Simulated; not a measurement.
The numbers below are computed, except where a source is named.
Species: Sg12+. Configuration: [Rn] 5f8. Level of theory: Dirac Kohn-Sham, exchange-only PBE, spin-unpolarised, spherical densities, finite nucleus; open shells fill j = l - 1/2 first; Fermi nuclear charge, rms radius 5.97 fm (estimated from 0.836 A^(1/3) + 0.57 fm) (a radial shooting solver on a logarithmic mesh with Libxc functionals).

X-ray form factor f0, the Fourier transform of the density (f0(0) = 94):

sin(theta)/lambda (1/angstrom)  f0 (electrons)
0.05                                    93.504
0.1                                     92.054
0.15                                    89.760
0.2                                     86.783
0.25                                    83.317
0.3                                     79.560
0.4                                     71.862
0.5                                     64.714
0.6                                     58.549
0.8                                     49.025
1                                       42.074
1.25                                    35.514
1.5                                     30.411
2                                       22.654

Cost: the calculation behind this took 0.34 s of wall time on one thread (processor not recorded).
